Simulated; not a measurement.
CH4FInSe (`[CH3][In]([F])[SeH]`), charge 0, multiplicity 1.

(1) Give a relaxed structure at PBE0-D4/def2-TZVP. (Best estimate.)

Results:

(1) Computed: 
```xyz
8

C    -0.489   -1.379    0.676
In    0.137    0.405   -0.299
F    -0.028    0.411   -2.255
Se    1.070    2.603    0.399
H    -0.238   -1.350    1.735
H    -1.568   -1.481    0.556
H     0.003   -2.226    0.198
H     1.114    3.017   -1.010
```

Wall times of runs on this molecule (8 atoms): PBE0-D4/def2-TZVP relaxation, 33 s; PBE0-D4/def2-TZVP vibrational analysis, 1.9 min. They ran on 4 threads (processor not recorded). The program was a development build.
